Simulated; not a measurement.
**Energy profile**

The step: SiH₃OF ([OH][SiH2][F]) + CH₄ → CH₆OSi ([CH3][SiH2][OH]) + HF; bonds formed: Si1–C7, F2–H6; bonds broken: Si1–F2, H6–C7 (atoms numbered as in the saddle structure below).

```csv
atom,x (Å),y (Å),z (Å)
Si1,-0.6009,0.3087,-0.5707
F2,1.3707,0.6200,-0.8151
H3,-0.5513,-0.2713,-1.9285
H4,-1.9056,-0.1224,0.0029
O5,-0.7317,1.9172,-0.3041
H6,1.0269,-0.1898,0.0328
C7,0.3253,-0.9634,0.8273
H8,0.0525,2.4150,-0.5482
H9,-0.1994,-1.8544,0.4811
H10,1.3430,-1.2897,1.0881
H11,-0.1295,-0.5699,1.7343
```

Electronic energies by CCSD(T) at an estimated basis limit (MP2 extrapolated from triple and quadruple zeta, plus CCSD(T) − MP2 in triple zeta), on PBE0-D4/def2-TZVP structures; CH₇FOSi, singlet; no counterpoise correction. Program: an electronic-structure code. Basis: def2-TZVPP and def2-QZVPP. Cores are frozen in the correlated methods. Extrapolation: Hartree–Fock as exp(−7.88 √X), correlation as X^−2.97.

Q: Give the profile in kJ/mol, counted from the separated reactants. (An estimate is asked for; the value comes from the calculation.)

A: The calculation gives:
| point | kJ/mol |
| --- | --- |
| separated: SiH₃OF (linked as [OH][SiH2][F]; Si1, F2, H3, H4, O5, H8; singlet) + CH₄ (H6, C7, H9, H10, H11; singlet) | 0.0 |
| start structure | -4.5 |
| saddle | 292.8 |
| end structure | 117.2 |
| separated: CH₆OSi (linked as [CH3][SiH2][OH]; Si1, H3, H4, O5, C7, H8, H9, H10, H11; singlet) + HF (F2, H6; singlet) | 154.1 |

No T1 diagnostic of these runs exceeds 0.012.

For scale, one of the runs: CCSD(T)/def2-TZVPP, 233 basis functions, launched by `dft run in.yaml --threads 4 --pin off --events-out ev --progress --plain --max-ram 9574MiB`. Time: 2.5 min of wall clock on 4 CPU threads of an AMD EPYC; the host was shared. Peak host memory: 4.2 GiB.
